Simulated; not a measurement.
Input:

Input:
```yaml
crystal:
  periodic: [false, false, false]
  atoms:
    - {symbol: N, position_ang: [0.01342490, -0.00536040, -0.32055228]}
    - {symbol: O, position_ang: [1.05220958, 0.29165239, 0.17971679]}
    - {symbol: O, position_ang: [-1.06395637, -0.28696204, 0.10076646]}
basis:
  gaussian:
    orbitals: cc-pVQZ
magnetization: {spin_polarized: true, initial_magnetization: 1}
correlation: {method: ccsd_t, electrons: outside_noble_gas}
```

Task: Predict the final energy.

Result: -204.86252 Eh (CCSD(T)/cc-pVQZ). The basis has 165 functions.
